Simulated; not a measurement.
Input (PBE0/def2-TZVP):

Input:
```yaml
crystal:
  periodic: [false, false, false]
  atoms:
    - {symbol: Al, position_ang: [0.26089531, 0.21329292, 0.23677331]}
    - {symbol: O, position_ang: [1.18655868, -0.44770898, -0.94995563]}
    - {symbol: F, position_ang: [-1.43156761, 0.08987376, 0.50239912]}
basis:
  gaussian:
    orbitals: def2-TZVP
hamiltonian:
  xc: {name: PBE0}
total_charge: -1
magnetization: {spin_polarized: true, initial_magnetization: 1}
```

Output:

```
Functional definition: PBE0
integrals: 0.02 GiB planned
586 factors; their error is unknown
mean field: 0.30 GiB planned
mean field evaluation 1: about -11354.2594 eV, gradient 2.9e1 eV
mean field evaluation 2: about -11300.1547 eV, gradient 1.1e2 eV
mean field evaluation 4: about -11357.7432 eV, gradient 7.4e0 eV
mean field evaluation 8: about -11357.9449 eV, gradient 8.2e-2 eV
mean field evaluation 16: about -11357.9449 eV, gradient 8.6e-5 eV
mean field -11357.94493553 eV, -417.3967776891 hartree, gradient 3.2e-5 eV, S^2 0.754735; 0 other end points of the search recorded, 0 dependent functions left out
reference -11357.94496076 eV, -417.3967786162 hartree; 16, 15 occupied and 83, 84 virtual orbitals, 586 factors
Total energy: -11357.94496076 eV, -417.3967786162 hartree
```
